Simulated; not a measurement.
Sg II, configuration [Hg] 5f14 6p5 6d3 7s2 7p1 (not the ground configuration). All-electron calculation, scalar-relativistic Kohn-Sham, B86b exchange with PBE correlation, spin-polarised, spherical densities, point nucleus; open shells are filled with parallel spins first (spin-orbit coupling, left out, can overturn this in heavy ions). Program: a radial shooting solver on a logarithmic mesh with Libxc functionals.

Unscreened Slater integrals over Kohn-Sham orbitals (cm^-1). They are taken over the spin-up orbitals.

integral    value
F0(7p,7p)   54115
F2(7p,7p)   29689
F0(7p,6d)   64850
F2(7p,6d)   24409
G1(7p,6d)   13413
G3(7p,6d)   10374
F0(7p,7s)   61399
G1(7p,7s)   32082
F0(7p,5f)   70299
F2(7p,5f)   10421
G2(7p,5f)  2547.1
G4(7p,5f)  2293.3
F0(6d,6d)   99201
F2(6d,6d)   52735
F4(6d,6d)   35170
F0(6d,7s)   83441
G2(6d,7s)   30889
F0(6d,5f)  124140
F2(6d,5f)   37024
F4(6d,5f)   18601
G1(6d,5f)   15078
G3(6d,5f)   12635
G5(6d,5f)  9921.0
F0(7s,7s)   75116
F0(7s,5f)   95342
G3(7s,5f)  4743.9
F0(5f,5f)  231320
F2(5f,5f)  116560
F4(5f,5f)   76980
F6(5f,5f)   56893

Derived for the open shells (J is the average intra-shell exchange parameter used in DFT+U). 6d: Racah B = F2/49 - 5 F4/441 = 677.5 cm^-1, C = 35 F4/441 = 2791 cm^-1, C/B = 4.12, F4/F2 = 0.667, J = (F2 + F4)/14 = 6279 cm^-1. 7p: J = F2/5 = 5938 cm^-1.

Time and hardware: the run behind this took 0.42 s on one thread of Intel Xeon Platinum 8375C. The host was shared with other jobs.
